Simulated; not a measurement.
All-electron atom: Mg3+ in [He] 2s2 2p5. All-electron calculation, scalar-relativistic Kohn-Sham, PBEsol, spin-polarised, spherical densities, point nucleus; open shells are filled with parallel spins first. Program: a radial shooting solver on a logarithmic mesh with Libxc functionals.

Normalised radial functions P(r) = r R(r), r in bohr:

r,1s up,1s down,2p up
0.01143,0.8060,0.8066,0.0070
0.01397,0.9543,0.9550,0.0103
0.01706,1.1224,1.1232,0.0151
0.021,1.3172,1.3181,0.0223
0.02565,1.5208,1.5218,0.0323
0.03133,1.7346,1.7357,0.0465
0.03827,1.9493,1.9506,0.0666
0.04674,2.1516,2.1530,0.0945
0.05755,2.3295,2.3309,0.1345
0.07029,2.4470,2.4484,0.1866
0.08585,2.4886,2.4899,0.2551
0.1049,2.4338,2.4347,0.3428
0.1291,2.2611,2.2616,0.4560
0.1577,1.9865,1.9864,0.5852
0.1926,1.6277,1.6269,0.7299
0.2352,1.2263,1.2248,0.8806
0.2873,0.8351,0.8334,1.0224
0.3538,0.4919,0.4904,1.1385
0.4321,0.2542,0.2533,1.1968
0.5278,0.1098,0.1093,1.1844
0.6446,0.0382,0.0380,1.0944
0.7873,0.0102,0.0102,0.9348
0.9694,0.0019,0.0018,0.7198
1.184,0.0002,0.0002,0.5012
1.446,0.0000,0.0000,0.3068
1.766,0.0000,0.0000,0.1610
2.157,0.0000,0.0000,0.0699

1s up: eigenvalue -1314.6 eV, 0 radial nodes, <r> = 0.131 bohr, 90 % of the charge inside 0.234 bohr. 1s down: eigenvalue -1313.3 eV, 0 radial nodes, <r> = 0.131 bohr, 90 % of the charge inside 0.234 bohr. 2p up: eigenvalue -97.364 eV, 0 radial nodes, <r> = 0.639 bohr, 90 % of the charge inside 1.07 bohr.

Cost: the run behind this took 0.11 s on one thread (processor not recorded).
